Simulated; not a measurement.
`O=C=[N][Al]([F])[F]` + NH₃ → `[NH2][Al]([F])[F]` + `N=C=O`  (ligand exchange at the Al–N bond)

Calculated with an electronic-structure code (gas phase, PBE0-D4/def2-TZVP geometries, no zero-point term in ΔE). CCSD(T)/CBS adds triple-zeta CCSD(T) − MP2 to the extrapolated MP2 energy (def2 sets, frozen cores). This one scheme is used for every species. Functionals use def2-TZVPP. Each species was taken in one conformer, which may not be the lowest.

| level | ΔE (kJ/mol) |
| --- | --- |
| LDA (SPW92) | 32.1 |
| MP2/def2-QZVPP | 45.6 |

Question: What does CCSD(T)/CBS give? (Best estimate.)

Answer: Computed: +44.1 kJ/mol. The listed levels differ from it by -12.0, 1.5 kJ/mol.

Largest T1 diagnostic among the species: 0.018.

Leaving LDA and LC-ωPBE aside and taking each functional with its dispersion term where it has one, the values, not all of them listed here, spread over 11.7 kJ/mol, from PBE-D4 to BHLYP-D4. LDA lies −4.7 kJ/mol from PBE without D4. At CCSD(T), def2-SVP lies +5.9 kJ/mol from the extrapolated value and def2-TZVPP +1.3 kJ/mol.

CCSD(T)/CBS has its own doubt, a few kJ/mol and more with outer-core shells, so smaller differences from it don't rank the levels.

Wall times of runs on species here (4 to 6 atoms): CCSD(T)/def2-SVP single point (4 runs), 0.51 to 5.5 s each; PBE0-D4/def2-TZVP vibrational analysis (4 runs), 7.5 s to 2.5 min each. They ran on 2 to 4 threads of AMD EPYC 7R13 or Arm Neoverse V1 (where recorded). Some hosts were shared, so the times are rough. The program was a development build.
